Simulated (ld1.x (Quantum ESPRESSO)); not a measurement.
## Logarithmic derivatives: Ne (Z = 10), RRKJ

```json
{
 "Element": "neon",
 "Generator": "ld1.x (Quantum ESPRESSO) 7.5",
 "Type": "norm-conserving RRKJ (Kleinman–Bylander form)",
 "Functional": "LDA (PZ)",
 "Relativity": "scalar-relativistic",
 "Frozen core": "[He]",
 "Valence charge": "8",
 "Reference configuration": "2s2 2p6",
 "Partial waves": "2s (bound): rc 0.55 bohr; 2p (bound): rc 0.95 bohr; 3d channel at 0.4 Ry: rc 0.95 bohr",
 "Local potential": "all-electron potential smoothed inside 0.70 bohr (lloc = -1)",
 "Core correction": "none"
}
```

The phase is arctan(r·u′/u) with u = r·R(r), unwrapped; energies in Ry, scanned from -5 to 5 Ry. A pole is an energy at which the radial function vanishes at the test radius. The pseudo phase is shifted by a multiple of π to meet the all-electron one at the reference energy, and phase errors are pseudo minus all-electron; the curves can meet again beyond the range given. Levels narrower than the energy grid can be missing from the lists of poles.

**Question.** For each channel, where are the poles, and over which energies does the pseudopotential scatter like the atom?

**Answer.**

| channel | radius (bohr) | reference energy (Ry) | poles, all-electron | poles, pseudo | unbroken range about the reference energy with phases within 0.05 rad | phase error 1 Ry above the reference energy (rad) |
| --- | --- | --- | --- | --- | --- | --- |
| s | 1.05 | -2.65 | 2.17 | 2.14 | the whole range | -0.000 |
| p | 1.05 | -0.99 | 2.73 | 2.79 | the whole range | +0.001 |
| d | 1.05 | 0.40 | none | none | the whole range | +0.000 |

Phases in the d channel:

| E (Ry) | all-electron | pseudo |
| --- | --- | --- |
| -5.00 | 1.258 | 1.258 |
| -4.48 | 1.250 | 1.250 |
| -3.96 | 1.241 | 1.241 |
| -3.44 | 1.231 | 1.231 |
| -2.92 | 1.221 | 1.221 |
| -2.40 | 1.209 | 1.209 |
| -1.88 | 1.196 | 1.196 |
| -1.36 | 1.183 | 1.183 |
| -0.84 | 1.167 | 1.167 |
| -0.32 | 1.151 | 1.151 |
| 0.20 | 1.132 | 1.132 |
| 0.72 | 1.111 | 1.111 |
| 1.24 | 1.087 | 1.087 |
| 1.76 | 1.059 | 1.059 |
| 2.28 | 1.028 | 1.028 |
| 2.80 | 0.992 | 0.992 |
| 3.32 | 0.950 | 0.950 |
| 3.84 | 0.899 | 0.900 |
| 4.36 | 0.840 | 0.840 |
| 4.88 | 0.767 | 0.768 |

Cost: the run behind this took 4.4 s of wall time on one thread (processor not recorded).
